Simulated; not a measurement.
A set of 12 reactions (group exchange), with CCSD(T)/CBS values in kJ/mol:

| reaction | ΔE |
| --- | --- |
| `[AlH2][CH2][GaH2]` + `B1B[SiH2]1` → `[GaH2][B]1B[SiH2]1` + `[CH3][AlH2]` | -24.7 |
| `CC(=O)[SiH3]` + `[CH3][SbH2]` → `[CH3][SbH][C](C)=O` + SiH₄ | -16.5 |
| `OC[BH][AlH][SH]` + `OO` → `OBCO` + `[OH][AlH][SH]` | -656.5 |
| `[SiH3]C=[Se]` + `F[CH2][AlH2]` → `F[CH2][AlH][SiH3]` + `C=[Se]` | -6.8 |
| `[BH2][Sb]([CH3])[CH3]` + SiH₄ → `[CH3][Sb]([CH3])[SiH3]` + BH₃ | -22.0 |
| `[CH3][Al]([OH])[Br]` + `C/N=C\[SiH3]` → `[CH3][Al]([OH])[SiH3]` + `C/N=C\Br` | 175.7 |
| `[SiH3][GeH2][SiH2][GeH2][SiH3]` + `FCF` → `F[CH](F)[GeH2][SiH3]` + `[SiH3][GeH2][SiH3]` | 71.7 |
| `[F][AlH][GeH3]` + `C=C` → `C=[CH][GeH3]` + `[F][AlH2]` | 41.2 |
| `O=C[S][GaH2]` + `BC=C` → `[BH2][GaH2]` + `C=CSC=O` | 161.6 |
| `[SiH3][AsH2]` + `[BH2][SnH2][CH3]` → `[BH2][SnH]([CH3])[SiH3]` + `[AsH3]` | -4.7 |
| `CC(=O)[SiH3]` + `C=C[SiH3]` → `C=C[SiH2][SiH3]` + `CC=O` | -24.1 |
| `CC[O][SbH][CH3]` + `CCC(=O)O` → `[CH3][SbH][OH]` + `CCOC(=O)CC` | -9.5 |

Calculated with an electronic-structure code (gas phase, PBE0-D4/def2-TZVP geometries, no zero-point term in ΔE). CBS: MP2 limit from def2 TZ/QZ plus the TZ coupled-cluster correction, frozen cores. This one scheme is used for every species. Double bonds are as drawn, so ΔE can hold a change between cis and trans. Functionals use def2-TZVPP. B3LYP here is the variant with VWN-RPA as its local correlation; programs differ in this. def2 core potentials past Kr. For As, Br, Ga, Ge, Sb, Se, Sn outer-core shells are correlated without core-valence functions, which leaves a few kJ/mol of doubt a bond. Scalar relativity is left out up to krypton. One conformer a species, not always the lowest. Close contacts that the SMILES don't draw, and that count in the energies: B···O 1.69 Å in `OC[BH][AlH][SH]`.

Problem. Give the mean, mean absolute and largest difference (level minus CCSD(T)/CBS, kJ/mol) for: PBE-D4, r2SCAN-D4, B3LYP-D4, ωB97M-V, B2PLYP, PBE, r2SCAN, HF/def2-TZVPP, MP2/def2-TZVPP, SCS-MP2/def2-TZVPP, MP2/def2-QZVPP, SCS-MP2/def2-QZVPP, MP2/CBS(def2), CCSD/CBS(def2). (An estimate is asked.)

Solution. Computed: 
```csv
level,mean,mean absolute,largest
PBE-D4,-0.3,11.9,55.0
r2SCAN-D4,-1.2,5.1,14.4
B3LYP-D4,-0.5,3.3,-11.4
ωB97M-V,2.1,3.9,10.0
B2PLYP,-1.1,3.2,-10.0
PBE,-0.8,12.6,50.1
r2SCAN,-1.3,5.5,-14.2
HF/def2-TZVPP,-1.2,13.1,-64.4
MP2/def2-TZVPP,-0.7,4.6,-15.1
SCS-MP2/def2-TZVPP,-0.1,4.1,-9.7
MP2/def2-QZVPP,-0.9,5.5,-21.8
SCS-MP2/def2-QZVPP,-0.4,4.8,-16.5
MP2/CBS(def2),-0.9,5.9,-24.3
CCSD/CBS(def2),-0.3,2.4,-13.3
```

The largest T1 diagnostic in the set is 0.016, for `O=C[S][GaH2]` (customary mark 0.02).

CCSD(T)/CBS is a level of theory with its own doubt, and the functionals carry their triple-zeta basis error, so these figures describe this set and don't rank the functionals.

Wall times of runs on species here (4 to 17 atoms): PBE-D4/def2-TZVPP single point (46 runs), 0.35 to 8.5 s each on 2 to 4 threads, plus one NVIDIA H100 GPU for 3 of the runs; B3LYP-D4/def2-TZVPP single point (46 runs), 0.45 to 14 s each on 2 to 4 threads, plus one NVIDIA H100 GPU for 3 of the runs; B97M-V/def2-TZVPP single point (39 runs), 0.9 to 20 s each on 2 to 4 threads, plus one NVIDIA H100 GPU for one of the runs; CCSD(T)/def2-QZVPP single point (10 runs), 4.2 s to 6.2 min each on 2 to 4 threads, plus one NVIDIA H100 GPU for 2 of the runs; PBE0-D4/def2-TZVP relaxation (46 runs), 1.4 s to 1.9 min each on 2 to 4 threads, plus one NVIDIA H100 GPU for 4 of the runs; PBE0-D4/def2-TZVP vibrational analysis (38 runs), 3 s to 6.4 min each on 2 to 4 threads. They ran on various AMD EPYC, Arm Neoverse and Intel Xeon processors (where recorded). Some hosts and some GPUs were shared with other jobs. The program was a development build.
